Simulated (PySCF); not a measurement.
## Computed properties of Al(H)3(OH2) (AlH5O), SMILES O.[AlH3] (of its parts, which are bonded in the computed structure), neutral, multiplicity 1

Al(H)3(OH2) (AlH5O), SMILES O.[AlH3] (of its parts, which are bonded in the computed structure), neutral, multiplicity 1. Coordinates come from a TPSSh-D3(BJ)/def2-TZVP optimisation. The values are those of a single conformer. All values are computed for the isolated molecule unless a solvent is named; none is compared with measurement here.

**Structure.** The optimised structure has Cs symmetry. All 15 harmonic modes at TPSSh-D3(BJ)/def2-TZVP (PySCF) are real, so it is a minimum.

**Vibrations.** The strongest infrared lines (harmonic, unscaled, degenerate partners summed) lie at 770 cm⁻¹ (363 km/mol, H 93 %), 1864 cm⁻¹ (357 km/mol, H 95 %), 788 cm⁻¹ (272 km/mol, H 93 %). The softest mode is at 79 cm⁻¹ and the zero-point energy is 28.1 kcal/mol.

**Electronic structure.** ωB97X/def2-TZVPD (PySCF) places the frontier levels at -10.08 and 0.74 eV, a gap of 10.82 eV, and gives a dipole moment of 4.49 D and a mean polarisability of 41.8 bohr³.

**Excitations.** TDA-B3LYP/def2-TZVPD (PySCF) has S1 at 5.14 eV (241 nm, f = 0.005, weak); the most intense of the 10 singlets computed lies at 7.70 eV (f = 0.13). T1 (TDA) is at 4.98 eV, 0.16 eV under S1. No vertical singlet excitation falls in the visible range (under 3.1 eV).

**NMR.** GIAO shifts at HF/pcSseg-2 (PySCF) (non-relativistic, atoms alike by connectivity averaged): ¹H at 4.2 ppm against TMS.
